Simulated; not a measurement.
Cost and result up the ladder for Zr₂C₂ (the lowest singlet isomer of a short search) (4 atoms). The state is a singlet with charge 0. Geometry: PBE0-D4/def2-TZVP.

Cartesian coordinates in Å:
```
Zr 1.7415 0.1411 -0.4710
Zr -0.3641 -1.2236 -0.4811
C -0.0772 0.7326 0.3777
C -1.3003 0.3498 0.5744
```

The program on 4 threads of Arm Neoverse V1 on a shared host. Times are rough, and most runs start from the orbitals of an earlier one. ωB97M-V/def2-TZVP serves as the yardstick here, not as an exact answer. Differences are given only for rows in sets of like size (and for xTB, whose basis is part of the method), since another set adds its own error. Binding counts from free atoms at the same level (Zr triplet, C triplet; other spins of the atoms weren't run), without zero-point energy or a counterpoise term.

In the def2 sets Zr takes a core potential; there is no spin–orbit coupling. Another isomer (singlet) lies 0.08 eV lower at r2SCAN-D4/def2-TZVP.

Run but left out: HF/def2-TZVP, r2SCAN-D4/def2-TZVP, PBE-QIDH/def2-TZVP, MP2/def2-TZVP, CCSD(T)/def2-TZVPP (restricted singlet, unstable towards broken spin symmetry).

```json
{"level": "PBE0-D4/def2-SVP", "functions": "90", "wall time": "1.2 s", "binding energy per atom (eV)": "4.41", "difference from ωB97M-V/def2-TZVP (eV)": "–"}
{"level": "PBE0-D4/def2-TZVP", "functions": "142", "wall time": "2 s", "binding energy per atom (eV)": "4.38", "difference from ωB97M-V/def2-TZVP (eV)": "0.33"}
{"level": "PBE0-D4/def2-TZVPD", "functions": "154", "wall time": "2.1 s", "binding energy per atom (eV)": "4.38", "difference from ωB97M-V/def2-TZVP (eV)": "0.33"}
{"level": "CAM-B3LYP-D4/def2-TZVP", "functions": "142", "wall time": "3.3 s", "binding energy per atom (eV)": "4.02", "difference from ωB97M-V/def2-TZVP (eV)": "-0.03"}
{"level": "ωB97M-V/def2-TZVP", "functions": "142", "wall time": "24 s", "binding energy per atom (eV)": "4.05", "difference from ωB97M-V/def2-TZVP (eV)": "0.00"}
```
